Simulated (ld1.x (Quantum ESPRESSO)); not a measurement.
# Pu (Z = 94): what ld1.x (Quantum ESPRESSO) 7.5 does with a changed input

Command:

```bash
ld1.x < Pu.in > Pu.out
```

Input:

```
&input
   title='Pu', zed=94., rel=1, dft='PBESOL', iswitch=3,
   config='[Rn] 5f6 6d0 7s1.75 7p0',
   nld=4, rlderiv=2.85, eminld=-6.0, emaxld=5.0, deld=0.02
 /
 &inputp
   pseudotype=2, lpaw=.true., tm=.true., lloc=-1, rcloc=2.20,
   nlcc=.true., new_core_ps=.true., rcore=1.20,
   which_augfun='BESSEL', rmatch_augfun=1.25,
   file_pseudopw='Pu.UPF', file_wfcaegen='ae.wfc', file_wfcncgen='nc.wfc', file_beta='beta', file_chi='chi', file_wfcusgen='us.wfc'
 /
8
6S  1  0   2.00   0.00  1.80  2.20  0.0
7S  2  0   1.75   0.00  1.80  2.20  0.0
6P  2  1   6.00   0.00  2.30  2.55  0.0
7P  3  1   0.00   0.00  2.30  2.55  0.0
6D  3  2   0.00   0.00  1.95  2.60  0.0
6D  3  2   0.00   3.40  1.95  2.60  0.0
5F  4  3   6.00   0.00  1.50  1.80  0.0
5F  4  3   0.00   1.20  1.50  1.80  0.0
 &test
   configts(1)='5f6 6s2 6p6 6d0 7s1.75 7p0'
 /
```

This is an input that runs to its end, with one change: pseudotype changed from 3 to 2. The unchanged file is no sound one. The ghost test of this file was not conclusive. Its overlap operator is not positive definite.

Problem. How does the run end?

Solution. The program refuses the input: "ld1_readin: please start from a US for generating a PAW dataset".

```
Program LD1 v.7.5

 %%%%%%%%%%%%%%%%%%%%%%%%%%%%%%%%%%%%%%%%%%%%%%%%%%%%%%%%%%%%%%%%%%%%%%%%%%%%%%
     Error in routine ld1_readin (2):
     please start from a US for generating a PAW dataset
 %%%%%%%%%%%%%%%%%%%%%%%%%%%%%%%%%%%%%%%%%%%%%%%%%%%%%%%%%%%%%%%%%%%%%%%%%%%%%%

     stopping ...
```
